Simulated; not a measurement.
Task: These are the eigenvalues of the occupied orbitals of an atom or ion with whole-number occupations (hartree). Method: scalar-relativistic Kohn-Sham, exchange-only r2SCAN, spin-polarised, spherical densities, finite nucleus; meta-GGA in the generalised Kohn-Sham scheme; Fermi nuclear charge, rms radius of each element as measured or else 0.836 A^(1/3) + 0.57 fm; computed with a radial shooting solver on a logarithmic mesh with Libxc functionals.

orbital  eigenvalue
1s down   -4265.641
1s up     -4265.641
2s down   -799.6327
2s up     -799.6322
2p down   -664.8079
2p up     -664.8076
3s up     -203.0580
3s down   -203.0437
3p up     -165.4814
3p down   -165.4666
3d up     -132.6946
3d down   -132.6836
4s up     -52.67045
4s down   -52.66315
4p up     -40.34182
4p down   -40.33673
4d up     -27.83269
4d down   -27.82659
4f up     -14.59700
4f down   -14.58452
5s up     -12.36993
5s down   -12.32348
5p up      -8.58415
5p down    -8.51729
5d up      -4.53012
5d down    -4.44138
6s up      -2.61981
6s down    -2.53018
6p up      -1.68438
6p down    -1.61608
5f up      -0.91366

Which element is it, and in what charge state? The configuration may be excited. Open shells, if any, are filled with parallel spins first.

Result: Z = 92, uranium, charge +3: U3+ in [Rn] 5f3. The list shows which subshells hold electrons but not how many an open one holds; the 1s level, -4265.6 hartree, gives Z - s = 92.4 by -(Z - s)^2/2, which with screening and relativity narrows Z to a few neighbours, and the depths of the outer levels then fix element, charge and occupations together.

The run behind this needed 0.38 s of wall time on one thread (processor not recorded).
